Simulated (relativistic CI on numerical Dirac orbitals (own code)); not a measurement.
Radial Dirac CI calculation of Rh3+: levels, rates and radial parameters.

Command:

```sh
python run_levels.py task.json out
```

Input:

```
atom Rh  Z=45  charge=3  electrons=42
nucleus A=103  rms_radius_fm=4.4945
hamiltonian dirac-coulomb  breit=on  qed=on  c_scale=1
orbitals kli  potential=per-configuration
slater_scale 0.85
correlation p86
mixing on
configurations
  [Kr] 4d6
  [Kr] 4d5 5s
  [Kr] 4d5 5p
  [Kr] 4d5 4f
  [Kr] 4d4 5s2
  [Kr] 4d5 5d
  [Kr] 4d5 6s
  [Ar] 3d10 4s2 4p5 4d7
  [Kr] 4d4 4f2
  [Kr] 4d5 6p
  [Kr] 4d4 5s 5p
  [Kr] 4d5 6d
  [Kr] 4d5 7s
  [Kr] 4d5 5f
  [Kr] 4d5 7p
  [Kr] 4d5 5g
  [Kr] 4d5 7d
  [Kr] 4d4 5p2
  [Kr] 4d4 5s 5d
  [Kr] 4d4 4f 5s
end
```

Hardware: one thread of Neoverse-V1, on a shared host. Rates were computed among at most 60 levels.

How large is the problem, and how long does it take?

7366 determinants at the lowest M give 7366 levels; 200 SCF iterations in all; about 9 s of CPU and 0.33 GiB at the peak.
